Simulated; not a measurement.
# Nudged elastic band run: ClFH₆Si₂

The input (input.yaml):

```yaml
crystal:
  periodic: [false, false, false]
  atoms:
    - { symbol: Si, position_ang: [-1.056961, 0.779441, 0.194262] }
    - { symbol: F, position_ang: [-0.169631, 1.789191, -0.769575] }
    - { symbol: H, position_ang: [-2.337776, 0.518475, -0.525714] }
    - { symbol: H, position_ang: [-1.338766, 1.53469, 1.449929] }
    - { symbol: Si, position_ang: [0.120912, -1.202833, 0.63144] }
    - { symbol: H, position_ang: [1.430929, 1.155148, -1.499804] }
    - { symbol: Cl, position_ang: [2.375894, 0.305392, -1.754408] }
    - { symbol: H, position_ang: [0.280521, -2.024871, -0.600716] }
    - { symbol: H, position_ang: [-0.741928, -1.942953, 1.60743] }
    - { symbol: H, position_ang: [1.436908, -0.91168, 1.267254] }
basis:
  gaussian: { orbitals: def2-SVP }
hamiltonian:
  xc: pbe0
  dispersion: d4
neb:
  order_check: false
  images: 2
  f_tol: 0.05
  max_iterations: 60
  climbing: false
  final_atoms:
    - { symbol: Si, position_ang: [-1.07243013, 0.60012528, -0.20994331] }
    - { symbol: F, position_ang: [1.96995756, 1.01743623, -0.17162643] }
    - { symbol: H, position_ang: [-2.50496901, 0.26155434, -0.44779175] }
    - { symbol: H, position_ang: [-0.99436166, 1.85535, 0.58799629] }
    - { symbol: Si, position_ang: [0.15319348, -1.18389597, 0.70456395] }
    - { symbol: H, position_ang: [1.59478782, 1.12434268, -1.01917112] }
    - { symbol: Cl, position_ang: [-0.29502041, 1.05244939, -2.12114183] }
    - { symbol: H, position_ang: [0.9721383, -1.81069327, -0.37251397] }
    - { symbol: H, position_ang: [-0.82453744, -2.19722997, 1.2129133] }
    - { symbol: H, position_ang: [1.0013435, -0.7194387, 1.83681287] }
  initial_path:
    images:
      - { positions_ang: [[-1.056961, 0.779441, 0.194262], [-0.169631, 1.789191, -0.769575], [-2.337776, 0.518475, -0.525714], [-1.338766, 1.53469, 1.449929], [0.120912, -1.202833, 0.63144], [1.430929, 1.155148, -1.499804], [2.375894, 0.305392, -1.754408], [0.280521, -2.024871, -0.600716], [-0.741928, -1.942953, 1.60743], [1.436908, -0.91168, 1.267254]] }
      - { positions_ang: [[-0.81304275, 0.65706359, -0.04859451], [0.67237587, 1.55365971, -0.12541837], [-2.04833825, 0.32875289, -0.80687121], [-1.19372241, 1.74215418, 0.7799089], [0.12346597, -1.30341363, 0.72939498], [1.34493477, 1.42915136, -1.14960059], [1.02991271, 0.83753471, -2.16575483], [0.38512075, -2.26883534, -0.33996024], [-0.8624527, -1.90176083, 1.64194619], [1.36184803, -1.07430665, 1.48504769]] }
      - { positions_ang: [[-0.81819912, 0.59729168, -0.18332962], [1.38557206, 1.29640812, 0.07389782], [-2.10406926, 0.24311267, -0.78089713], [-1.07892096, 1.84904084, 0.492598], [0.13422646, -1.29710128, 0.75376963], [1.39955438, 1.41888292, -0.98938963], [0.13960791, 1.08655384, -2.28799944], [0.61565985, -2.19744276, -0.26389289], [-0.88998918, -1.98651982, 1.51044063], [1.21665987, -1.01022621, 1.67490064]] }
      - { positions_ang: [[-1.07243013, 0.60012528, -0.20994331], [1.96995756, 1.01743623, -0.17162643], [-2.50496901, 0.26155434, -0.44779175], [-0.99436166, 1.85535, 0.58799629], [0.15319348, -1.18389597, 0.70456395], [1.59478782, 1.12434268, -1.01917112], [-0.29502041, 1.05244939, -2.12114183], [0.9721383, -1.81069327, -0.37251397], [-0.82453744, -2.19722997, 1.2129133], [1.0013435, -0.7194387, 1.83681287]] }
```

Run as:

```bash
$ dft run input.yaml --threads 2 --pin off --max-ram 3072MiB --backend cpu --events-out ev --progress --plain --runs-dir out
```

Output, in part (warnings, iteration lines, the closing report on the highest movable image, with atoms numbered from 0):

```
NEB end point (image 0): max|allowed force component| = 2.168e-2 eV/Å (the criterion of neb.relax_end_points is 1.000e-2)
NEB end point (image 3): max|allowed force component| = 2.764e-2 eV/Å (the criterion of neb.relax_end_points is 1.000e-2)
NEB iter   1: max|band force component| = 7.272e0 eV/Å  barrier→ = 2.8229 eV  barrier← = 2.6624 eV  Δτ_max = 0.2000 Å  (92 SCF iters)
NEB iter   2: max|band force component| = 3.193e0 eV/Å  barrier→ = 1.5560 eV  barrier← = 1.3954 eV  Δτ_max = 0.2000 Å  (54 SCF iters)
NEB iter   3: max|band force component| = 1.310e0 eV/Å  barrier→ = 0.8207 eV  barrier← = 0.6601 eV  Δτ_max = 0.1953 Å  (53 SCF iters)
NEB iter   4: max|band force component| = 7.935e-1 eV/Å  barrier→ = 0.5008 eV  barrier← = 0.3402 eV  Δτ_max = 0.1986 Å  (53 SCF iters)
NEB iter   5: max|band force component| = 5.183e-1 eV/Å  barrier→ = 0.3446 eV  barrier← = 0.1841 eV  Δτ_max = 0.2000 Å  (53 SCF iters)
NEB iter   6: max|band force component| = 1.556e0 eV/Å  barrier→ = 0.3334 eV  barrier← = 0.1728 eV  Δτ_max = 0.1005 Å  (53 SCF iters)
NEB iter   7: max|band force component| = 2.151e-1 eV/Å  barrier→ = 0.2485 eV  barrier← = 0.0879 eV  Δτ_max = 0.0578 Å  (50 SCF iters)
NEB iter   8: max|band force component| = 1.050e-1 eV/Å  barrier→ = 0.2390 eV  barrier← = 0.0785 eV  Δτ_max = 0.0754 Å  (50 SCF iters)
NEB iter   9: max|band force component| = 1.057e-1 eV/Å  barrier→ = 0.2253 eV  barrier← = 0.0648 eV  Δτ_max = 0.0379 Å  (51 SCF iters)
NEB iter  10: max|band force component| = 5.671e-2 eV/Å  barrier→ = 0.2211 eV  barrier← = 0.0605 eV  Δτ_max = 0.0379 Å  (51 SCF iters)
NEB iter  11: max|band force component| = 6.759e-2 eV/Å  barrier→ = 0.2187 eV  barrier← = 0.0581 eV  Δτ_max = 0.0190 Å  (52 SCF iters)
NEB iter  12: max|band force component| = 1.725e-2 eV/Å  barrier→ = 0.2180 eV  barrier← = 0.0575 eV  Δτ_max = 0.0000 Å  (92 SCF iters)
Total energy: -31069.18533113 eV, -1141.7715014688 hartree
Atom 0 at    -0.956856     0.452336    -0.427612 Å, force    -0.016918    -0.028373    -0.049012 eV/Å
Atom 1 at     1.639986     1.758879     0.368743 Å, force     0.077141    -0.004059     0.025716 eV/Å
Atom 2 at    -2.265952     0.059590    -1.018751 Å, force    -0.050065    -0.046177     0.009377 eV/Å
Atom 3 at    -1.150235     1.678049     0.391136 Å, force     0.028774     0.028411    -0.040313 eV/Å
Atom 4 at     0.073465    -1.338001     0.672470 Å, force     0.001697     0.015156    -0.003854 eV/Å
Atom 5 at     1.578523     1.659309    -0.555568 Å, force     0.012080     0.023284     0.047274 eV/Å
Atom 6 at     0.251250     0.914553    -2.104009 Å, force    -0.052122     0.010172     0.020345 eV/Å
Atom 7 at     0.054921    -2.506005    -0.258393 Å, force     0.005649    -0.018266    -0.007376 eV/Å
Atom 8 at    -0.701719    -1.686375     1.902635 Å, force    -0.008485     0.009102     0.001520 eV/Å
Atom 9 at     1.476720    -0.992333     1.029445 Å, force     0.002249     0.010749    -0.003678 eV/Å
Dipole moment:    -0.218308    -0.166205    -0.021424 e Å
```

The forces met the threshold. No image climbed, so the highest image needn't sit at the top of the path. A band with more images between the same ends climbed to 1.27 eV, so this one has probably stepped over the top. So few images can step over the top or miss a turn of the path. The orbitals stay closed-shell, which can raise the energy where a bond breaks towards radicals; this wasn't checked here.

Final band (atoms are numbered from 1 in the order of the input):

```tsv
image	path coordinate (Å)	energy (kJ/mol)	Si1–F2 (Å)	H6–Cl7 (Å)	Si1–Cl7 (Å)
0	0.00	0.0	1.65	1.30	3.98
1	2.27	21.0	1.67	1.30	3.20
2	4.54	21.0	3.01	2.17	2.12
3	6.82	15.5	3.07	2.19	2.11
```

Time of the run: 70 s on 2 threads of Intel(R) Xeon(R) Platinum 8488C (Sapphire Rapids) (shared host), peak memory 0.24 GiB.
